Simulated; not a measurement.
Exchange energies: the exact (Fock) value of the Kohn-Sham orbitals and density-functional approximations, in hartree. Species: Mo [Kr] 4d5 5s1; Ag [Kr] 4d10 5s1; Rb4+ [Ar] 3d10 4s2 4p3; Bk4+ [Rn] 5f7. Method: non-relativistic Kohn-Sham, exchange-only LDA, spin-polarised, spherical densities, point nucleus; computed with a radial shooting solver on a logarithmic mesh with Libxc functionals. Every spin shell is full or empty, so the densities are truly spherical. Functionals are evaluated on that one density, not self-consistently.

| functional | Mo | Ag | Rb4+ | Bk4+ |
|---|---|---|---|---|
| exact | -119.645 | -143.705 | -96.3790 | -469.070 |
| LDA | -113.48 | -136.65 | -91.077 | -452.65 |
| revPBE | -119.39 | -143.38 | -96.180 | -467.80 |
| RPBE | -119.46 | -143.46 | -96.247 | -467.94 |
| PW86 | -119.60 | -143.56 | -96.409 | -466.89 |
| OPTX | -120.94 | -145.46 | -97.289 | -478.96 |
| AM05 | -113.94 | -137.15 | -91.518 | -453.44 |
| G96 | -120.11 | -144.28 | -96.721 | -471.26 |
| TPSS | -119.46 | -143.41 | -96.278 | -466.80 |
| revTPSS | -118.65 | -142.48 | -95.605 | -464.86 |
| MS2 | -119.08 | -142.96 | -95.963 | -465.85 |
| Tao-Mo | -118.80 | -142.64 | -95.733 | -465.14 |
| TASK | -116.90 | -140.47 | -94.073 | -461.15 |

Timing: 4 timed runs behind this took 0.26 to 0.44 s of wall time each, on one thread (processor not recorded).
